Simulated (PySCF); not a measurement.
1-bromo-3-fluoropropa-1,2-diene (C3H2BrF), SMILES FC=C=CBr. Heavy atoms are numbered as in [F:1][CH:2]=[C:3]=[CH:4][Br:5]. Hydrogens are named by the atom that carries them.

Geometry optimised at ωB97X-D3(BJ)/def2-SVP.

Computed with ωB97X/def2-TZVP (PySCF).

ESP charges are fitted to the potential on shells at 1.4 to 2.0 van der Waals radii. Atomic charges (e), one atom of each kind:

```json
[
 {"atom": "F1", "ESP fit": "-0.09", "IAO": "-0.27", "Mulliken": "-0.18", "meta-Löwdin": "-0.25"},
 {"atom": "C2 (CH)", "ESP fit": "-0.09", "IAO": "0.15", "Mulliken": "(withheld)", "meta-Löwdin": "0.16"},
 {"atom": "C3", "ESP fit": "0.04", "IAO": "-0.06", "Mulliken": "-0.18", "meta-Löwdin": "-0.06"},
 {"atom": "C4 (CH)", "ESP fit": "-0.24", "IAO": "-0.21", "Mulliken": "-0.13", "meta-Löwdin": "-0.14"},
 {"atom": "Br5", "ESP fit": "-0.02", "IAO": "0.04", "Mulliken": "(withheld)", "meta-Löwdin": "0.00"},
 {"atom": "H on C2", "ESP fit": "0.18", "IAO": "0.17", "Mulliken": "0.15", "meta-Löwdin": "0.14"},
 {"atom": "H on C4", "ESP fit": "0.22", "IAO": "0.19", "Mulliken": "(withheld)", "meta-Löwdin": "0.16"}
]
```

Question: Complete the blanks. (The exact figures need the calculation; the answer reports its results.)

Answer: 
- C2 (CH), Mulliken: 0.15
- Br5, Mulliken: 0.01
- H on C4, Mulliken: 0.18

Computed Mayer and Wiberg (Löwdin basis) orders of the bonds:
```csv
bond,Mayer,Wiberg
F1–C2,1.08,1.76
C2–C3,1.82,2.05
C3–C4,1.94,2.12
C4–Br5,1.17,1.62
```
